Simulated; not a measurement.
Reaction (formal exchange of groups at a Mo–N bond): `[NH2][Mo]([OH])(=[S])=[S]` + CH₄ → `[CH3][Mo]([OH])(=[S])=[S]` + NH₃

Calculated with an electronic-structure code (gas phase, PBE0-D4/def2-TZVP geometries, no zero-point term in ΔE). CCSD(T)/CBS adds triple-zeta CCSD(T) − MP2 to the extrapolated MP2 energy (def2 sets, frozen cores). This one scheme is used for every species. Functionals use def2-TZVPP. Elements past krypton have def2 core potentials. For Mo outer-core shells are correlated without core-valence functions, which leaves a few kJ/mol of doubt a bond. Each species was taken in one conformer, which may not be the lowest.

`[NH2][Mo]([OH])(=[S])=[S]`:

Cartesian coordinates in Å:
```
N -0.851 1.122 -0.243
Mo 0.492 -0.154 0.210
O -0.262 -1.855 0.400
S 1.916 -0.153 -1.336
S 1.336 0.426 2.046
H -1.333 1.687 0.440
H -1.055 1.409 -1.189
H -0.242 -2.482 -0.328
```

CH₄:

Z-matrix (Å, degrees):
```
C
H 1 1.090
H 1 1.090 2 109.5
H 1 1.090 2 109.5 3 -120.0
H 1 1.090 2 109.5 3 120.0
```

`[CH3][Mo]([OH])(=[S])=[S]`:

```xyz
9

C    -0.505   -1.218    0.283
Mo    0.211    0.589   -0.483
O     0.186    1.850    0.878
S     2.122    0.133   -1.213
S    -1.100    1.048   -2.054
H    -1.514   -1.040    0.666
H    -0.539   -1.989   -0.488
H     0.159   -1.537    1.091
H     0.980    2.165    1.320
```

NH₃:

Cartesian coordinates in Å:
```
N -0.144 -0.057 -0.236
H -0.333 0.878 0.102
H -0.379 -0.697 0.514
H 0.856 -0.124 -0.380
```

Q: Is it downhill or uphill in electronic energy at CCSD(T)/CBS, and by how much? (Estimate.)

A: Computed: Uphill: ΔE = +73.4 kJ/mol.

Q: What do these levels give: revPBE-D4, r2SCAN0-D4, RPA@PBE/def2-TZVPP, CCSD(T)/def2-SVP, MP2/def2-TZVPP, SCS-MP2/def2-TZVPP? (Estimate.)

A: Computed: revPBE-D4 84.9, r2SCAN0-D4 80.7, RPA@PBE/def2-TZVPP 75.5, CCSD(T)/def2-SVP 88.3, MP2/def2-TZVPP 81.1, SCS-MP2/def2-TZVPP 79.2 kJ/mol.

Largest T1 diagnostic among the species: 0.025, so the coupled-cluster value is less sure than usual.

From r2SCAN to r2SCAN0 (25 % exact exchange), in def2-TZVPP and without D4, ΔE moves by −5.2 kJ/mol. At CCSD(T), def2-SVP lies +14.9 kJ/mol from the extrapolated value and def2-TZVPP +1.2 kJ/mol.

Wall times of runs on species here (4 to 9 atoms): revPBE-D4/def2-TZVPP single point (4 runs), 0.25 to 3.1 s each; PBE-D4/def2-TZVPP single point (4 runs), 0.3 to 3.7 s each; r2SCAN0-D4/def2-TZVPP single point (4 runs), 0.5 to 9 s each; CCSD(T)/def2-SVP single point (4 runs), 0.2 to 16 s each; PBE0-D4/def2-TZVP vibrational analysis (4 runs), 1.7 s to 3.2 min each; CCSD(T)/def2-TZVPP single point (4 runs), 0.55 s to 6.5 min each. They ran on 2 to 4 threads of AMD EPYC 7R13 or Arm Neoverse V1 (where recorded). Some hosts were shared, and the program was a development build.
